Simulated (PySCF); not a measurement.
Molecule: `[Si@@H](OCC)(P)[AsH2]`, C₂H₁₀AsOPSi.

Cartesian coordinates in Å; atom numbers follow the order of the lines, from 1:
```xyz
16

C     2.636    0.052   -0.660
C     1.473   -0.435    0.186
O     0.449    0.520    0.188
Si   -1.128    0.227    0.455
P    -1.686   -1.596   -0.764
As   -2.031    2.198   -0.357
H     2.308    0.209   -1.684
H     3.435   -0.685   -0.650
H     3.012    0.993   -0.266
H     1.795   -0.610    1.220
H     1.081   -1.381   -0.214
H    -1.324   -0.105    1.886
H    -3.046   -1.456   -0.563
H    -1.570   -2.503    0.273
H    -3.430    1.739   -0.056
H    -1.982    2.842    0.996
```

Frames of a GFN2-xTB Langevin trajectory at 300 K; GIAO PBE0/pcSseg-1 shieldings in PySCF 2.14.0 with density-fitted response routines, gas phase, non-relativistic; equivalent atoms averaged within each frame.

Chemical shifts δ = σref − σ; ¹³C (σ = 186.93 ppm), ²⁹Si (σ = 349.16 ppm), ¹H (σ = 31.72 ppm) vs TMS; ¹⁷O (σ = 336.08 ppm) vs H2O; ³¹P (σ = 318.38 ppm) against H3PO4; AsH3 for ⁷⁵As (σ = 1988.70 ppm), all at this level. The references are static minima.

Task: How do the shifts (ppm) fluctuate along the trajectory?

Result: 
```csv
time (fs),C2,C1,O3,Si4,P5,As6,H12,H11,H10,H15/H16
250,69.6,31.1,49.0,14.2,-231.3,123,6.76,5.06,4.09,2.53
425,59.5,18.0,36.7,38.6,-284.9,84,6.61,3.42,5.13,1.81
625,59.8,24.5,41.5,-5.3,-251.3,123,7.18,4.02,4.79,2.91
800,60.9,22.5,53.0,26.8,-246.0,112,7.34,3.81,3.70,3.40
1000,61.4,11.7,41.7,16.5,-253.3,26,6.91,5.28,3.85,1.43
mean of frames,62.2,21.6,44.4,18.2,-253.4,93,6.96,4.32,4.31,2.42
standard deviation,4.2,7.2,6.5,16.3,19.6,41,0.30,0.81,0.62,0.80
```

5 frames give an uncertainty of the mean of about the standard deviation over 2.2 at best, since frames this close in time may not be independent; classical motion lacks zero-point vibration, and the reference would need the same averaging.

Cost: 5 timed runs behind this (PBE0/pcSseg-1 NMR shielding; inputs of 16 atoms) took 46 to 60 s of wall time each (median 49 s), on one thread (processor not recorded).
